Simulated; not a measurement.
All-electron atom: U in [Rn] 5f3 6d1 7s2. Calculated with a radial shooting solver on a logarithmic mesh with Libxc functionals: scalar-relativistic Kohn-Sham, r2SCAN, spin-unpolarised, spherical densities, finite nucleus; meta-GGA in the generalised Kohn-Sham scheme; Fermi nuclear charge, rms radius 5.8571 fm.

Local quantities along the radius. ELF = 1/(1 + alpha^2) is the electron localisation function; alpha = (tau - tau_W)/tau_unif compares the Pauli kinetic energy density with that of the uniform gas; r v_xc is r times the local exchange-correlation potential (hartree bohr, multiplicative part alone); 4 pi r^2 rho is in e/bohr. tau is taken from the large components.

r (bohr)    ELF    alpha    r v_xc  4 pi r^2 rho
0.001036  1.000  0.02141   -0.1850         23.08
0.001216  0.999  0.02312   -0.2021         28.32
0.001427  0.999  0.02525   -0.2214         34.54
0.001675  0.999  0.02793   -0.2432         41.82
0.001965  0.999  0.03135   -0.2676         50.23
0.002306  0.999  0.03577   -0.2944         59.74
0.002706  0.998  0.04160   -0.3238         70.27
0.003176  0.998  0.04944   -0.3556         81.58
0.003727  0.996  0.06022   -0.3897         93.28
0.004373  0.994  0.07542   -0.4259         104.8
0.005132  0.991  0.09745   -0.4642         115.4
0.006023  0.983   0.1303   -0.5046         124.2
0.007124  0.967   0.1839   -0.5494         130.4
0.008361  0.934   0.2650   -0.5935         132.9
0.009811  0.866   0.3937   -0.6302         131.7
0.01151   0.740   0.5930   -0.6320         127.5
0.01351   0.566   0.8750   -0.5829         121.9
0.01586   0.413    1.193   -0.5638         117.5
0.01861   0.339    1.397   -0.6295         117.4
0.02184   0.358    1.338   -0.6967         124.0
0.02562   0.463    1.077   -0.7700         137.9
0.03007   0.606   0.8070   -0.9071         156.2
0.03529   0.712   0.6368    -1.003         172.8
0.04141   0.745   0.5857    -1.062         180.8
0.0486    0.694   0.6643    -1.091         176.0
0.05703   0.550   0.9037    -1.058         161.2
0.06692   0.392    1.246    -1.027         146.5
0.07853   0.355    1.347   -0.9925         143.5
0.09216   0.474    1.054    -1.249         155.3
0.1082    0.639   0.7513    -1.444         170.8
0.1269    0.707   0.6435    -1.531         171.8
0.1489    0.626   0.7726    -1.465         150.6
0.1748    0.406    1.209    -1.302         120.8
0.2051    0.304    1.515    -1.150         105.7
0.2407    0.457    1.090    -1.550         113.2
0.2825    0.663   0.7123    -1.788         124.8
0.3315    0.716   0.6295    -1.847         117.8
0.389     0.614   0.7928    -1.681         90.28
0.4565    0.394    1.240    -1.411         60.79
0.5357    0.313    1.480    -1.395         44.56
0.6286    0.488    1.023    -1.524         39.85
0.7377    0.644   0.7440    -1.600         36.20
0.8657    0.600   0.8157    -1.518         28.80
1.016     0.447    1.112    -1.365         20.50
1.202     0.368    1.311    -1.301         14.46
1.41      0.450    1.105    -1.322         11.23
1.655     0.560   0.8859    -1.311         8.712
1.942     0.549   0.9072    -1.226         6.154
2.279     0.399    1.228    -1.037         3.888
2.675     0.234    1.811   -0.8819         2.346
3.139     0.190    2.067   -0.8729         1.510
3.683     0.285    1.583   -0.9301         1.068
4.322     0.453    1.100   -0.8939        0.7508
5.072     0.538   0.9274   -0.8391        0.4685
5.952     0.472    1.058   -0.6912        0.2419
6.985     0.267    1.655   -0.2265       0.09886
8.197     0.073    3.574  -0.07931       0.03111
9.619     0.009    10.34   -0.1691      0.007450
11.29     0.001    38.72   -0.1082      0.001348
13.25     0.000    180.9  -0.05162     0.0001841

On this mesh the ELF has minima near r = 0.019, 0.079, 0.21, 0.54, 1.2, 3.1 bohr, which separate the shells, and maxima near 0.041 (0.74), 0.13 (0.71), 0.33 (0.72), 0.74 (0.64), 1.7 (0.56), 5.1 (0.54).

Cost: the run behind this took 0.2 s of wall time on one thread of Arm Neoverse N1. The host was shared with other jobs, which can slow a run.
